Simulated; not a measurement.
Gas-phase electronic energies from the program, PBE0-D4/def2-TZVP geometries. CBS: MP2 limit from def2 TZ/QZ plus the TZ coupled-cluster correction, frozen cores. This one scheme is used for every species. Functionals use def2-TZVPP. B3LYP here is the variant with VWN-RPA as its local correlation; programs differ in this. For Ge outer-core shells are correlated without core-valence functions, which leaves a few kJ/mol of doubt a bond. Scalar relativity is left out up to krypton. One conformer a species, not always the lowest.

Consider the formal exchange of groups at a Ge–N bond: `[CH3][GeH]([F])[NH]C(C)(C)C` + `C=O` → `[CH3][GeH]([F])[CH]=O` + `CC(C)(C)N`.

`[CH3][GeH]([F])[NH]C(C)(C)C`:

```xyz
22

C    -2.825   -1.573    1.127
Ge   -1.485   -0.179    1.150
F    -2.294    1.295    0.624
N    -0.160   -0.620   -0.007
C     0.922    0.263   -0.451
C     0.448    1.178   -1.581
C     1.396    1.107    0.723
C     2.068   -0.615   -0.944
H    -3.193   -1.717    0.110
H    -2.406   -2.512    1.491
H    -3.664   -1.289    1.763
H    -0.929    0.196    2.529
H    -0.482   -1.209   -0.763
H    -0.386    1.798   -1.245
H     0.108    0.585   -2.436
H     1.254    1.831   -1.926
H     2.250    1.718    0.424
H     1.700    0.476    1.560
H     0.612    1.789    1.067
H     2.901   -0.007   -1.304
H     2.426   -1.262   -0.140
H     1.738   -1.252   -1.770
```

`C=O`:

```xyz
4

C     0.002   -0.001   -0.004
O    -0.416    0.329    1.066
H     0.000    0.686   -0.874
H     0.415   -1.014   -0.187
```

`[CH3][GeH]([F])[CH]=O`:

```xyz
10

C    -0.180    0.638    1.364
Ge   -0.420   -0.578   -0.121
F    -2.003   -0.294   -0.810
C     0.865   -0.183   -1.606
O     2.036   -0.042   -1.379
H    -0.415    1.654    1.048
H    -0.831    0.360    2.193
H     0.859    0.602    1.696
H    -0.386   -2.068    0.259
H     0.474   -0.089   -2.645
```

`CC(C)(C)N`:

Z-matrix (Å, degrees):
```
C
C 1 1.523
H 1 1.092 2 111.0
H 1 1.092 2 110.3 3 -120.7
H 1 1.094 2 110.8 3 119.7
C 2 1.523 1 110.0 3 61.6
C 2 1.530 1 109.8 3 -59.2
N 2 1.464 1 107.4 3 178.2
H 6 1.092 2 110.3 1 59.1
H 6 1.094 2 110.8 1 178.8
H 6 1.092 2 111.0 1 -61.6
H 7 1.094 2 110.6 1 -179.3
H 7 1.094 2 111.7 1 60.5
H 7 1.094 2 110.6 1 -59.7
H 8 1.014 2 110.0 1 179.4
H 8 1.014 2 110.0 1 62.3
```

(1) Is it downhill or uphill in electronic energy at CCSD(T)/CBS, and by how much? (An estimate is asked.)

(2) What do these levels give: PBE-D4, r2SCAN-D4, B3LYP-D4, PBE, PBE0, B3LYP, HF/def2-TZVPP, MP2/def2-TZVPP, CCSD/def2-TZVPP, MP2/def2-QZVPP, SCS-MP2/def2-QZVPP, HF/CBS(def2)? (An estimate is asked.)

Largest T1 diagnostic among the species: 0.015.

## Answers

(1) Computed: Uphill: ΔE = +50.7 kJ/mol.

(2) Computed: PBE-D4 35.0, r2SCAN-D4 40.4, B3LYP-D4 43.3, PBE 26.8, PBE0 33.3, B3LYP 30.7, HF/def2-TZVPP 43.3, MP2/def2-TZVPP 56.4, CCSD/def2-TZVPP 50.2, MP2/def2-QZVPP 55.9, SCS-MP2/def2-QZVPP 52.9, HF/CBS(def2) 43.0 kJ/mol.

The D4 term adds +12.6 kJ/mol with B3LYP and +7.5 kJ/mol with PBE0; it sums over pairs of atoms, weighted by their polarisabilities, and B3LYP, whose exchange is more repulsive, gets the larger term. In def2-TZVPP, CCSD(T) changes the Hartree–Fock value by +8.1 kJ/mol (the triples alone add +1.2 kJ/mol) and MP2 changes it by +13.1 kJ/mol.

Wall-clock times of runs on species here (4 to 22 atoms): PBE-D4/def2-TZVPP single point (4 runs), 0.4 to 4.4 s each on 2 to 6 threads, plus one NVIDIA H100 GPU for one of the runs; B3LYP-D4/def2-TZVPP single point (4 runs), 0.5 to 11 s each on 2 to 6 threads, plus one NVIDIA H100 GPU for one of the runs; r2SCAN-D4/def2-TZVPP single point (4 runs), 0.75 to 6.5 s each on 2 to 6 threads, plus one NVIDIA H100 GPU for one of the runs; MP2/def2-QZVPP single point (3 runs), 7 to 42 s each on 4 to 6 threads, plus one NVIDIA H100 GPU for one of the runs; PBE0-D4/def2-TZVP relaxation (4 runs), 4.1 to 37 s each on 2 to 6 threads, plus one NVIDIA H100 GPU for one of the runs; PBE0-D4/def2-TZVP vibrational analysis (2 runs), 4 s to 5.1 min each on 2 to 4 threads. The processor was Arm Neoverse V2 (where recorded). Some hosts and some GPUs were shared, so the times are rough. The program was a development build.
